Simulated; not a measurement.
**Reading a saddle point**

A first-order saddle point of Si2H10O2, singlet, PBE0-D4/def2-TZVP, with one imaginary mode of 1178i cm⁻¹:

Si1  (-0.273, -0.926, 0.291)
H2  (0.261, 0.597, 0.927)
H3  (-0.492, -2.227, -0.481)
H4  (-0.218, -1.454, 1.685)
Si5  (-2.208, 0.286, -0.214)
H6  (2.013, 0.158, -0.298)
O7  (1.249, -0.738, -0.637)
H8  (1.329, 1.030, 0.773)
O9  (2.340, 1.094, 0.329)
H10  (-2.614, 1.118, 0.955)
H11  (-1.883, 1.226, -1.330)
H12  (-3.376, -0.532, -0.652)
H13  (1.500, -1.522, -1.132)
H14  (2.371, 1.889, -0.216)
(Å)

Program: an electronic-structure code. Basis: def2-TZVPP and def2-QZVPP. Cores are frozen in the correlated methods. Extrapolation: Hartree–Fock as exp(−7.88 √X), correlation as X^−2.97.

Q: Which contacts change along the imaginary mode, and what lies on either side? (A judgement: the text doesn't fix the answer.)

A: Computed: The step is Si₂H₆ ([SiH3][SiH3]) + H₂O + H₂O → Si₂H₆O ([OH][SiH2][SiH3]) + H₂O + H₂, with the molecules in contact on both sides. Shortening one way: Si1–O7, H2–H8, H6–O9; lengthening the same way: Si1–H2, H6–O7, H8–O9.
```json
{"pair": "Si1–O7", "one side (Å)": "3.07", "saddle (Å)": "1.79", "other side (Å)": "1.67"}
{"pair": "H2–H8", "one side (Å)": "2.10", "saddle (Å)": "1.16", "other side (Å)": "0.75"}
{"pair": "H6–O9", "one side (Å)": "1.85", "saddle (Å)": "1.17", "other side (Å)": "0.97"}
{"pair": "Si1–H2", "one side (Å)": "1.49", "saddle (Å)": "1.73", "other side (Å)": "3.84"}
{"pair": "H6–O7", "one side (Å)": "0.97", "saddle (Å)": "1.23", "other side (Å)": "1.89"}
{"pair": "H8–O9", "one side (Å)": "0.96", "saddle (Å)": "1.11", "other side (Å)": "2.59"}
```

Q: Which side is lower, and how far does the saddle lie above each? (To be estimated.)

A: Computed: The side with Si1–O7, H2–H8, H6–O9 short is lower by 44.8 kJ/mol; the saddle lies 200.3 kJ/mol above it and 155.4 kJ/mol above the other (CCSD(T) at an estimated basis limit (MP2 extrapolated from triple and quadruple zeta, plus CCSD(T) − MP2 in triple zeta); electronic energies).

T1 diagnostic: at most 0.013.

Labels in which every atom is bracketed show which atoms are joined, not bond orders.

For scale, one of the runs: CCSD(T)/def2-TZVPP, 286 basis functions, launched by `dft run in.yaml --threads 8 --pin off --events-out ev --progress --plain --max-ram 19148MiB`. Hardware: 8 CPU threads of an Arm Neoverse V2, shared host. Wall time 120 s; peak host memory 8.4 GiB.
